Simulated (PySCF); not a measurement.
The same groups moved round the core (pyridine hydroxy+boryl). Gas-phase values, no solvent. One relaxed conformer stands for each flexible species; it need not be the lowest. Strings in code marks are SMILES.

All values below come from TPSSh-D3(BJ)/def2-TZVP // B3LYP-D3(BJ)/def2-SVP (PySCF 2.14.0). 

| species | LUMO (eV) | HOMO–LUMO gap (eV) |
|---|---|---|
| `Bc1cc(O)ccn1` | -2.66 | 3.89 |
| `Bc1ccc(O)cn1` | -2.40 | [?] |
| `Bc1cccc(O)n1` | -2.72 | [?] |
| `n1cccc(c1O)B` | -2.55 | [?] |
| `c1c(B)c(ccn1)O` | -2.50 | 4.23 |
| `Bc1ncccc1O` | -2.55 | 3.91 |

Question: Some entries are withheld; supply them.

Answer: 
- `Bc1ccc(O)cn1`, HOMO–LUMO gap (eV): 4.18
- `Bc1cccc(O)n1`, HOMO–LUMO gap (eV): 3.86
- `n1cccc(c1O)B`, HOMO–LUMO gap (eV): 4.06
